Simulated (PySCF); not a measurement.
Telling isomers of C₇H₁₂N₂ apart by NMR

[PySCF 2.14: shielding tensors at PBE0/pcSseg-1 (GIAO); GFN2-xTB geometry; relativity neglected; in vacuum; rapidly exchanging positions averaged; one computed conformer]

δ = σ(ref) − σ, references computed at the same level: TMS for 1H (σ = 31.72 ppm) and 13C (σ = 186.93 ppm). Where no couplings were computed, multiplicities follow the n + 1 count of equivalent neighbours, and m marks all less simple cases (inequivalent or close neighbours, rings, F or P nearby). Shifts are as computed. Against solution values, carbons near 30 ppm lie about +3 ppm off and those near 130 ppm about +5 ppm. Of 1211 compounds with measured shifts, 218 miss one by over three times the rms of a fit or turn the order of signals round; such compounds aren't used in these exercises. OH and NH positions are gas-phase values without hydrogen bonding to other molecules.

(1) Tabulate the signals of `C=CN1CCC(CC)=N1`, `CCCc1cncn1C`, `CCn1nc(C)cc1C`, `CC(C)(C)c1cn[nH]c1`, `CC(C)/N=C/C#CCN`, `C=C[C@H]1CN(C)N=C1C` and their relative energies.

(2) What is the quickest way to tell C=CN1CCC(CC)=N1 from CC(C)(C)c1cn[nH]c1?

(3) What is the quickest way to tell C=CN1CCC(CC)=N1 from C=C[C@H]1CN(C)N=C1C?

(4) What is the quickest way to tell CC(C)/N=C/C#CCN from C=C[C@H]1CN(C)N=C1C?

Answers

(1) 
| SMILES | carbon types | δC | δH | E rel. (kcal/mol) |
| --- | --- | --- | --- | --- |
| C=CN1CCC(CC)=N1 | 1×C 1×CH 4×CH2 1×CH3 | 150.7, 141.2, 79.7, 47.1, 35.7, 27.8, 16.2 | 7.12 (m, 1H), 3.80 (m, 1H), 3.55 (m, 2H), 3.43 (m, 1H), 2.84 (m, 2H), 2.37 (q, 2H), 1.14 (t, 3H) | 33.1 |
| CCCc1cncn1C | 1×C 2×CH 2×CH2 2×CH3 | 139.2, 136.5, 133.5, 32.0, 31.6, 30.7, 17.2 | 7.04 (m, 1H), 7.02 (m, 1H), 3.62 (s, 3H), 2.52 (t, 2H), 1.48 (m, 2H), 1.13 (t, 3H) | 0.0 |
| CCn1nc(C)cc1C | 2×C 1×CH 1×CH2 3×CH3 | 150.4, 141.0, 111.2, 46.5, 18.3, 16.0, 13.1 | 5.96 (s, 1H), 4.05 (q, 2H), 2.35 (s, 3H), 2.32 (s, 3H), 1.25 (t, 3H) | 2.3 |
| CC(C)(C)c1cn[nH]c1 | 2×C 2×CH 3×CH3 | 138.9, 138.2, 128.3, 34.3, 31.3 | 9.54 (br s, 1H), 7.52 (m, 1H), 7.42 (m, 1H), 1.33 (s, 9H) | 8.3 |
| CC(C)/N=C/C#CCN | 2×C 2×CH 1×CH2 2×CH3 | 143.5, 101.7, 89.3, 67.0, 36.3, 27.4 | 7.80 (s, 1H), 3.72 (s, 2H), 3.33 (sept, 1H), 1.24 (d, 6H), 0.94 (br s, 2H) | 58.8 |
| C=C[C@H]1CN(C)N=C1C | 1×C 2×CH 2×CH2 2×CH3 | 148.0, 144.8, 120.6, 63.2, 60.9, 42.9, 16.0 | 5.98 (m, 1H), 5.31 (m, 1H), 5.26 (m, 1H), 3.47 (m, 1H), 3.45 (m, 1H), 2.97 (m, 1H), 2.87 (s, 3H), 1.94 (s, 3H) | 40.4 |

Energies are electronic energies at PBE0/pcSseg-1 on these geometries, without zero-point or thermal terms, each for the one conformer computed, which needn't be the lowest.

(2) Count the carbon signals: 7 against 5. The first has a β carbon of an enol-ether or enamine type C=C (CH2) at 79.7 ppm, the second a quaternary sp3 carbon on an aromatic ring (C) at 31.3 ppm. Their most deshielded carbons lie at 150.7 and 138.9 ppm.

(3) Both give the same number of carbon signals, but DEPT or the intensities differ. The first has an sp3 CH2 at 27.8 ppm, the second an allylic sp3 CH at 60.9 ppm. Their most deshielded carbons lie at 150.7 and 148.0 ppm. In the proton spectra the most deshielded non-exchanging signals are 7.12 (m, 1H) and 5.98 (m, 1H).

(4) Count the carbon signals: 6 against 7. The first has an alkyne carbon (C) at 89.3 ppm, the second a terminal =CH2 carbon at 120.6 ppm. Their most deshielded carbons lie at 143.5 and 148.0 ppm. In the proton spectra the most deshielded non-exchanging signals are 7.80 (s, 1H) and 5.98 (m, 1H).

Cost: 6 timed runs behind this (PBE0/pcSseg-1 NMR shielding; inputs of 21 atoms) took 30 to 53 s of wall time each (median 42 s), on one thread of Arm Neoverse V1 or Intel Xeon 6975P-C (where recorded). Some hosts were shared with other jobs.
